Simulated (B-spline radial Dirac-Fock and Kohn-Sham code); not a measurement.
# Subshell cross sections of Bk⁺, photon energy 110 eV

System: Bk⁺ in the configuration [Rn] 5f9 7p1 (an excited configuration).

Input of the calculation (task.json; shells as n, l, electrons):

```json
{"items": [{
  "Z": 97,
  "q": 1,
  "cfg": [[1, 0, 2], [2, 0, 2], [2, 1, 6], [3, 0, 2], [3, 1, 6], [3, 2, 10], [4, 0, 2], [4, 1, 6], [4, 2, 10], [4, 3, 14], [5, 0, 2], [5, 1, 6], [5, 2, 10], [5, 3, 9], [6, 0, 2], [6, 1, 6], [7, 1, 1]],
  "A": 247,
  "rrms": 5.8153,
  "do": ["binding", "quiet", "photo", "scan"],
  "hv": [21.22, 110.0, 150, 314.0, 600, 1253.6, 2984.4, 5730.0, 8047.8, 17479.3, 22162.9, 34500.0, 68000.0, 102000.0, 172000.0, 174000.0]
}]}
```

Run with: `python xray_run.py task.json out`

The computed values come from a radial finite-basis atomic code: the independent-particle Dirac-Slater model, thresholds from Dirac-Fock. The asymmetry parameter β is from the dipole term alone. Kinetic energies are from the vacuum level. Open shells are spread statistically over j, without multiplet splitting.

The last column is dσ/dΩ = σ/(4π) · [1 + β P₂(cos θ)] at θ = 0° from the polarisation vector of linearly polarised light.

```tsv
subshell	electrons	binding (eV)	kinetic (eV)	σ (kb)	β	dσ/dΩ (kb/sr)
5f5/2	3.86	15.48	94.52	4050	0.51	487
5f7/2	5.14	13.95	96.05	?	?	?
6s	2	70.48	39.52	82.2	-0.84	1.04
6p1/2	2	45.89	64.11	326	1.61	67.8
6p3/2	4	33.15	76.85	221	0.28	22.5
7p1/2	0.33	8.05	102.0	3.40	1.30	0.622
7p3/2	0.67	7.28	102.7	2.90	-0.01	0.229
```

Question: What are σ and β for 5f7/2?

Answer: σ = 4920 kb, the largest of all subshells and 51 % of the total, and β = 0.55, which gives dσ/dΩ = 608 kb/sr.

At such low photon energies correlation between channels can change these cross sections by tens of per cent.
